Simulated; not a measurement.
Problem. Name a neutral molecule of C, F, N, Nb and H with HOMO energy (ωB97M-V/def2-TZVPP) between -10.55 and -10.25 eV and HOMO energy (PBE/def2-TZVPP) between -6.75 and -6.45 eV (PBE0-D4/def2-TZVP geometry).

Solution. `C[N]=[Nb]([F])([F])[F]` (-10.39 eV, -6.73 eV). Other molecules can fit too; these were computed, each in one conformer that needn't be the lowest.

Wall-clock time of a run on this molecule: PBE0-D4/def2-TZVP vibrational analysis, 5.6 min. It ran on 4 threads of Intel Xeon at 2.5 GHz. Shared host; development build.
